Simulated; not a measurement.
Results of a calculation; reference values are marked as such.
Es6+, 93 electrons, occupied as [Rn] 5f7 (the NIST ground configuration). Level of theory: Dirac Kohn-Sham, LDA (Slater exchange, Perdew-Wang correlation), spin-unpolarised, spherical densities, point nucleus; open shells fill j = l - 1/2 first (a radial shooting solver on a logarithmic mesh with Libxc functionals).

Unscreened Slater integrals over Kohn-Sham orbitals (cm^-1). Large and small components are both included. Empty in this configuration: 6d3/2.

integral          value
F0(5f7/2,5f7/2)  197800
F2(5f7/2,5f7/2)  100390
F4(5f7/2,5f7/2)   66352
F6(5f7/2,5f7/2)   49021
F0(5f7/2,5f5/2)  199740
F2(5f7/2,5f5/2)  101330
F4(5f7/2,5f5/2)   66981
G2(5f7/2,5f5/2)  101160
G4(5f7/2,5f5/2)   66887
G6(5f7/2,5f5/2)   49424
F0(5f7/2,6p3/2)  150600
F2(5f7/2,6p3/2)   64690
G2(5f7/2,6p3/2)   36194
G4(5f7/2,6p3/2)   28088
F0(5f7/2,6p1/2)  166070
G4(5f7/2,6p1/2)   39558
F0(5f7/2,6d3/2)  128490
F2(5f7/2,6d3/2)   46715
G3(5f7/2,6d3/2)   18730
G5(5f7/2,6d3/2)   14742
F0(5f5/2,5f5/2)  201760
F2(5f5/2,5f5/2)  102370
F4(5f5/2,5f5/2)   67691
F0(5f5/2,6p3/2)  151310
F2(5f5/2,6p3/2)   64012
G2(5f5/2,6p3/2)   34636
G4(5f5/2,6p3/2)   27069
F0(5f5/2,6p1/2)  167060
G2(5f5/2,6p1/2)   51439
F0(5f5/2,6d3/2)  128930
F2(5f5/2,6d3/2)   45982
G1(5f5/2,6d3/2)   21095
G3(5f5/2,6d3/2)   17862
F0(6p3/2,6p3/2)  131280
F2(6p3/2,6p3/2)   72554
F0(6p3/2,6p1/2)  139270
G2(6p3/2,6p1/2)   70832
F0(6p3/2,6d3/2)  117000
F2(6p3/2,6d3/2)   61808
G1(6p3/2,6d3/2)   74121
G3(6p3/2,6d3/2)   47200
F0(6p1/2,6p1/2)  149940
F0(6p1/2,6d3/2)  121840
G1(6p1/2,6d3/2)   59664
F0(6d3/2,6d3/2)  107370
F2(6d3/2,6d3/2)   59052

Time and hardware: the run behind this took 0.25 s of wall time on one thread (processor not recorded).
